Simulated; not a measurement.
Valence configurations of the plutonium ion Pu3+ (all share [Rn]). All-electron calculation, non-relativistic Kohn-Sham, LDA (Slater exchange, Perdew-Wang correlation), spin-unpolarised, spherical densities, point nucleus; relativity is left out, which matters for an element this heavy. Program: a radial shooting solver on a logarithmic mesh with Libxc functionals. Order these by energy: 5f2.5 6d1 7s0.5 7p1; 5f4 7s1; 5f4 6d0.5 7p0.5; 5f5; 5f3.5 6d1 7s0.5; 5f4 6d1; 5f3.5 6d1.5; 5f4 7p1; 5f4.5 6d0.5; 5f3 7p2.

Answer. From the lowest, in eV above it: 5f5 0.000; 5f4.5 6d0.5 5.877; 5f4 6d1 12.507; 5f4 6d0.5 7p0.5 17.123; 5f4 7s1 17.756; 5f3.5 6d1.5 19.919; 5f4 7p1 21.950; 5f3.5 6d1 7s0.5 22.678; 5f3 7p2 50.173; 5f2.5 6d1 7s0.5 7p1 51.781. NIST lists [Rn] 5f5 as the ground configuration; this level of theory agrees among the configurations tried. The energies are those of spherical spin-averaged densities, not of single terms. Relativity is left out, which favours d and f over s occupation in heavy atoms.

Time and hardware: 10 timed runs behind this needed 0.12 to 0.15 s of wall time each (median 0.14 s), on one thread (processor not recorded).
